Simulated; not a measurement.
All-electron atom: Fe+ in [Ar] 3d6.5 4s0.5 (fractional occupations, a model configuration). All-electron calculation, non-relativistic Kohn-Sham, SOGGA, spin-polarised, spherical densities, point nucleus; open shells are filled with parallel spins first. Program: a radial shooting solver on a logarithmic mesh with Libxc functionals.

Normalised radial functions P(r) = r R(r), r in bohr:

r,3s up,4s down
0.004974,0.1296,0.0342
0.005699,0.1456,0.0385
0.006529,0.1631,0.0431
0.00748,0.1821,0.0481
0.00857,0.2024,0.0535
0.009818,0.2240,0.0592
0.01125,0.2466,0.0651
0.01278,0.2684,0.0709
0.01465,0.2914,0.0770
0.01678,0.3137,0.0829
0.01923,0.3342,0.0882
0.02203,0.3515,0.0928
0.02524,0.3640,0.0961
0.02891,0.3697,0.0975
0.03312,0.3664,0.0966
0.03795,0.3517,0.0927
0.04313,0.3251,0.0856
0.04941,0.2809,0.0738
0.05661,0.2186,0.0572
0.06486,0.1369,0.0355
0.07431,0.0363,0.0088
0.08514,-0.0810,-0.0223
0.09754,-0.2101,-0.0565
0.1117,-0.3430,-0.0915
0.128,-0.4685,-0.1244
0.1455,-0.5673,-0.1498
0.1667,-0.6365,-0.1670
0.191,-0.6530,-0.1696
0.2188,-0.6032,-0.1539
0.2507,-0.4787,-0.1178
0.2872,-0.2797,-0.0618
0.3291,-0.0176,0.0106
0.377,0.2848,0.0920
0.4319,0.5949,0.1719
0.4909,0.8603,0.2346
0.5624,1.0789,0.2759
0.6444,1.2051,0.2809
0.7382,1.2269,0.2439
0.8458,1.1506,0.1652
0.969,0.9988,0.0514
1.11,0.8038,-0.0861
1.272,0.5990,-0.2330
1.457,0.4119,-0.3739
1.656,0.2677,-0.4887
1.897,0.1548,-0.5808
2.174,0.0808,-0.6342
2.491,0.0376,-0.6451
2.853,0.0154,-0.6142
3.269,0.0054,-0.5477
3.745,0.0016,-0.4557
4.291,0.0004,-0.3518
4.916,0.0001,-0.2504
5.587,0.0000,-0.1676
6.401,0.0000,-0.0995
7.334,0.0000,-0.0530
8.402,0.0000,-0.0250
9.626,0.0000,-0.0103

3s up: eigenvalue -98.466 eV, 2 radial nodes at r = 0.0776, 0.332 bohr, <r> = 0.823 bohr, 90 % of the charge inside 1.23 bohr. 4s down (empty): eigenvalue -10.051 eV, 3 radial nodes at r = 0.0774, 0.323, 1.02 bohr, <r> = 2.89 bohr, 90 % of the charge inside 4.35 bohr.

Run time: the calculation behind this took 0.21 s of wall time on one thread of Arm Neoverse N1. The host was shared with other jobs, which can slow a run.
